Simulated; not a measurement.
Ideal-gas functions of ClGeH5OSi, SMILES `[SiH3][O][GeH2][Cl]` at 298.15 K and 1 bar, from a frequency run at PBE0-D4/def2-TZVP.

Molar mass 157.19 g/mol, point group C1 (symmetry number 1), electronic degeneracy 1, moments of inertia 120.99, 302.242, 406.745 u Å². Harmonic wavenumbers (cm⁻¹, unscaled): 26, 66, 87, 217, 425, 529, 553, 654, 721, 737, 783, 855, 951, 957, 982, 1032, 2184, 2208, 2212, 2233, 2241.

Use S(trans) = R[1.5 ln M + 2.5 ln T − 1.1517]; rotational temperatures θ = 24.2544 K / I; S(rot) = R[ln(√π/σ · √(T³/θAθBθC)) + 1.5]; for each mode x = 1.438777 ν̃/T, S = R[x/(eˣ − 1) − ln(1 − e⁻ˣ)] and H = RT x/(eˣ − 1); 1 cm⁻¹ = 0.0119627 kJ/mol; R = 8.31446 J/(mol·K).

**Question.** By hand: the entropy, in J/(mol·K).

**Answer.** Translation 171.9. Rotation: θ = 0.2005, 0.0802, 0.0596 K, giving 117.2. Vibration, mode by mode: 25.58, 17.86, 15.59, 8.30, 3.66, 2.47, 2.25, 1.53, 1.18, 1.11, 0.93, 0.70, 0.48, 0.47, 0.42, 0.34, 0.00, 0.00, 0.00, 0.00, 0.00, in all 82.9. Electronic 0.0. Sum 372.0 J/(mol·K).

**Question.** By hand: H − E and G − E in kJ/mol, counted from the electronic energy.

**Answer.** Zero-point energy ½ × 20653 × 0.0119627 = 123.5; thermal vibration 11.3; translation, rotation and pV give 4 RT = 9.9. H − E = 144.7 kJ/mol, and G − E = 144.7 − 298.15 × 372.0/1000 = 33.8 kJ/mol.

Vibration gives 22 % of the entropy, 59.0 J/(mol·K) of it from the modes under 150 cm⁻¹: soft modes count most, and the harmonic formula is weakest for them. The sum counts one conformer and one mirror image; others add a mixing term.

Wall times of runs on this molecule (9 atoms): PBE0-D4/def2-TZVP vibrational analysis, 2 min; PBE0-D4/def2-TZVP relaxation, 2.2 min. They ran on 4 threads of Arm Neoverse V2. The hosts were shared, so the times are rough. The program was a development build.
